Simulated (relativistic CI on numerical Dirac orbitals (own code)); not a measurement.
# Rn I: sensitivity of the levels to the model

Base calculation: Dirac-Coulomb-Breit CI, separate exchange-only KLI orbitals for each configuration, model QED, valence Slater integrals scaled by 0.85, P86 correlation energy added to each configuration.

Configurations in the expansion (outside the closed core [Xe] 4f14 5d10 6s2): 6p⁶, 6p⁵7s, 6p⁵7p, 6p⁵6d, 6p⁵8s, 6p⁵8p, 6p⁵7d, 6p⁵5f, 6p⁵8d, 6p⁵6f, 6p⁵5g, 6p⁵7f, 6p⁵8f. Double excitations out of closed p, d and f shells are left out; levels of such configurations are missing from the list, as are those of other unlisted configurations, and high levels can miss mixing partners.

The lowest level and the first level of each name with at least 55 % of one term (blank where a level has no safe partner in the second run):

```csv
Level,Base (cm⁻¹),Shift (cm⁻¹)
6p⁶ ¹S0,0.0,0.0
6p⁵7s ³P°2,55520.0,-28.9
6p⁵7s ¹P°1,57123.3,-24.9
6p⁵7p ³S1,66268.8,-43.6
6p⁵7p ³D3,67662.6,-29.4
6p⁵7p ¹P1,68048.4,-32.0
6p⁵7p ³P2,68417.5,-28.3
6p⁵6d ³P°0,69100.3,-22.1
6p⁵7p ¹S0,69311.1,-18.2
6p⁵6d ³P°1,69891.8,-16.2
6p⁵6d ³F°4,70387.0,-10.7
6p⁵6d ³F°3,71312.2,-15.6
6p⁵6d ³D°3,71959.5,-5.0
6p⁵8s ³P°2,73788.0,-25.9
6p⁵8p ³S1,77198.3,-31.7
6p⁵8p ³D3,77635.6,-26.3
6p⁵7d ³P°0,77653.5,-13.7
6p⁵8p ¹P1,77776.4,-29.7
6p⁵8p ³P2,77896.1,-27.9
6p⁵7d ³P°1,77987.7,-15.8
6p⁵7d ³F°4,78114.1,-13.4
6p⁵8p ¹S0,78435.9,-27.3
```

For a near-neutral ion this model can misplace configurations by up to about 10,000 cm⁻¹ (more where the count of f electrons changes) and terms by 10 to 25 % of their spread. Rates follow the energies as ν³ (E1, M1) or ν⁵ (E2), so they and the lifetimes can be off by large factors. The fine structure of a lone outer electron comes out too small, for d and f at times inverted, and misplaced configurations move strength between like terms. 9 of the 10 excited levels that our extract of the measured tables holds in this range could be paired (the sources list more); they are missed by 539 cm⁻¹ on average and 1194 at most, and levels without a partner can miss by more.

One thing was changed in a second run, which moved the levels as shown. Which?
A. Breit term removed
B. no correlation estimate
C. Slater integrals left unscaled
D. configuration mixing switched off
E. QED terms removed
F. non-relativistic limit

A. Breit term removed. The Breit term mainly narrows fine-structure intervals, so removing it widens them.

LS names give the leading component of a level, which can be under half, so a name can repeat, a term be missing and a line seem to break the LS rules.

Run times: of two timed runs behind this, the shorter took 1.8 s of wall time and the longer 2.1 s, on one thread of Arm Neoverse V2. The hosts were shared with other jobs, which can slow a run.
